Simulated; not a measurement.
Reactions of `CC[SiH2]O`.

Gas-phase electronic energies from the program, PBE0-D4/def2-TZVP geometries. CBS: MP2 limit from def2 TZ/QZ plus the TZ coupled-cluster correction, frozen cores. This one scheme is used for every species, atoms too. DFT in def2-TZVPP. Open shells (•) are unrestricted, without spin–orbit coupling. Spin–orbit coupling would lower the free atoms: a little for Cl. For Ge outer-core shells are correlated without core-valence functions, so the limit isn't a true one: a few kJ/mol of doubt a bond, and 10 to 20 or more in all where bonds break to atoms. Scalar relativity is left out up to krypton. Each species was taken in one conformer, which may not be the lowest.

| reaction | ωB97M-V (kJ/mol) | PBE0-D4 (kJ/mol) | HF/CBS(def2) (kJ/mol) | CCSD(T)/CBS(def2) (kJ/mol) |
| --- | --- | --- | --- | --- |
| `CC[SiH2]O` → silanol + ethylene | 149 | 162 | 111 | 143 |
| `CC[SiH2]O` + `F[C](F)F`• → `CC[SiH]O`• + trifluoromethane | -61 | -65 | -45 | -66 |
| `CC[SiH2]O` + CH₃SH → `CC[SiH2]SC` + H₂O | 30 | 19 | 54 | 25 |
| `CC[SiH2]O` + `[NH2][GeH2][OH]` → `O[SiH2][NH][GeH2][OH]` + ethane | -94 | -90 | -97 | -95 |
| `CC[SiH2]O` + Cl• → `CC[SiH]O`• + HCl | -36 | -51 | 5 | -37 |
| `CC[SiH2]O` → ethane + `O[SiH]` | 172 | 186 | 167 | 179 |
| `CC[SiH2]O` + H₂ → `CC[SiH3]` + H₂O | 72 | 64 | 65 | 69 |
| `CC[SiH2]O` + `CCCO` → `CCCOCC` + silanol | 67 | 68 | 54 | 67 |
| `CC[SiH2]O` + `OC(F)F` → `CC(O)(F)F` + `C[SiH2]O` | -43 | -39 | -42 | -41 |
| `CC[SiH2]O` → H• + `CC[SiH]O`• | 413 | 388 | 327 | 413 |

Largest T1 diagnostic: 0.016, for `O[SiH]`.

Wall times of runs on species here (2 to 18 atoms): PBE0-D4/def2-TZVPP single point (21 runs), 0.05 to 3.9 s each on 2 to 4 threads, plus one NVIDIA H100 GPU for 3 of the runs; PBE0-D4/def2-TZVP vibrational analysis (18 runs), 0.15 s to 2.6 min each on 2 to 4 threads. They ran on various AMD EPYC, Arm Neoverse and Intel Xeon processors (where recorded). Some hosts and some GPUs were shared with other jobs. The program was a development build.
